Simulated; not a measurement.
Reaction (formal exchange of groups at the Si–Cl bond): `CC(=O)O[SiH2]Cl` + `CCC(Cl)Cl` → `C[SiH2]OC(C)=O` + `ClCC(Cl)Cl`

Computed with an electronic-structure code on PBE0-D4/def2-TZVP structures; ΔE is electronic, products minus reactants. CCSD(T)/CBS adds triple-zeta CCSD(T) − MP2 to the extrapolated MP2 energy (def2 sets, frozen cores). DFT in def2-TZVPP. One conformer a species, not always the lowest.

(1) Is it downhill or uphill in electronic energy at CCSD(T)/CBS, and by how much? (Estimate.)

(2) What do these levels give: PBE-D4, ωB97M-V, B2PLYP, PBE, HF/def2-TZVPP, CCSD(T)/def2-TZVPP, HF/def2-QZVPP, MP2/def2-QZVPP, SCS-MP2/def2-QZVPP, HF/CBS(def2), MP2/CBS(def2), CCSD/CBS(def2)? (Best estimate.)

Largest T1 diagnostic among the species: 0.014.

Results:

(1) The calculation gave: Uphill: ΔE = +126.1 kJ/mol.

(2) The program gave: PBE-D4 118.7, ωB97M-V 125.4, B2PLYP 124.0, PBE 117.8, HF/def2-TZVPP 130.6, CCSD(T)/def2-TZVPP 125.4, HF/def2-QZVPP 130.7, MP2/def2-QZVPP 129.6, SCS-MP2/def2-QZVPP 127.4, HF/CBS(def2) 130.8, MP2/CBS(def2) 129.9, CCSD/CBS(def2) 127.2 kJ/mol.

From PBE to PBE0 (25 % exact exchange), in def2-TZVPP and without D4, ΔE moves by +5.4 kJ/mol.

Wall times of runs on species here: PBE0-D4/def2-TZVP vibrational analysis (3 runs), 2.1 to 3.6 min each. They ran on 4 threads of Arm Neoverse V1 or Arm Neoverse V2. Shared hosts; development build.
